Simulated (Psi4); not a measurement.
The aim was a calculation of Cl2Si, singlet, geometry from GFN2-xTB with Psi4 with HF/aug-cc-pVDZ.

Input for Psi4:
```
memory 2 GB

molecule mol {
0 1
  Si    0.000850    0.005274    0.923813
  Cl    1.016022    1.213194   -0.388268
  Cl   -1.016722   -1.217537   -0.372520

set basis aug-cc-pvdz
set reference rhf

energy('scf')
print_variables()
```

It wrote (shortened):

```
Traceback (most recent call last):
  File "psi4", line 375, in <module>

  File "<string>", line 15
SyntaxError: '{' was never closed

!--------------------------------!
!                                !
!  '{' was never closed          !
!                                !
!--------------------------------!
```

Diagnose this run.

The molecule block isn't closed. The program stops before any SCF cycle: `SyntaxError: '{' was never closed`. Mend: close it with }.
```diff
+}
```
The mended run converges to -1208.01223 Eh.
